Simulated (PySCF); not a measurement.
## Quadrupole couplings in SMILES C#[C][In]([CH2]C)[CH2]C, C6H11In

Geometry:
| atom | x (Å) | y (Å) | z (Å) |
| --- | --- | --- | --- |
| In1 | 0.168 | 0.199 | -0.061 |
| C2 | 2.200 | -0.129 | 0.631 |
| C3 | 2.368 | -1.411 | 1.437 |
| H4 | 2.538 | 0.755 | 1.194 |
| H5 | 2.819 | -0.160 | -0.284 |
| H6 | 3.424 | -1.595 | 1.700 |
| H7 | 1.804 | -1.381 | 2.383 |
| H8 | 2.010 | -2.293 | 0.882 |
| C9 | -0.982 | 1.994 | -0.470 |
| C10 | -2.342 | 1.728 | -1.102 |
| H11 | -0.361 | 2.649 | -1.105 |
| H12 | -1.084 | 2.524 | 0.493 |
| H13 | -2.908 | 2.661 | -1.266 |
| H14 | -2.251 | 1.228 | -2.079 |
| H15 | -2.966 | 1.073 | -0.474 |
| C16 | -0.903 | -1.615 | -0.407 |
| C17 | -1.524 | -2.649 | -0.609 |
| H18 | -2.067 | -3.561 | -0.786 |

Level of theory for the field gradients with picture change: PBE0/pcSseg-1 (x2c-TZVPall-2c with s functions decontracted on In), 2c X2C, spin–orbit coupling included (SNSO), isolated molecule, Gaussian nuclear model, structure from PBE0-D3(BJ)/def2-SVP (PySCF 2.14.0).

Quadrupole moments (barn): 115In 0.77.

Problem. Give Vzz, the asymmetry η and eQq/h.

Solution. 
```json
{"nucleus": "115In", "atoms": "In1", "Vzz (au)": "6.614", "η": "0.34", "eQq/h (MHz)": "1196.6"}
```

Problem. What do the heavy atoms' gradients become without picture change?

Solution. 
| atoms | with picture change | without |
| --- | --- | --- |
| In1 | 6.614 | 7.225 |

Vzz in au. Without picture change the untransformed operator acts on decoupled orbitals, whose amplitude near the nucleus is too large.

Timing: the PySCF run behind this (18 atoms in its input) needed 4.8 min on one thread of Arm Neoverse V1, with a peak memory of 1.6 GiB. The host was shared with other jobs, which can slow a run.
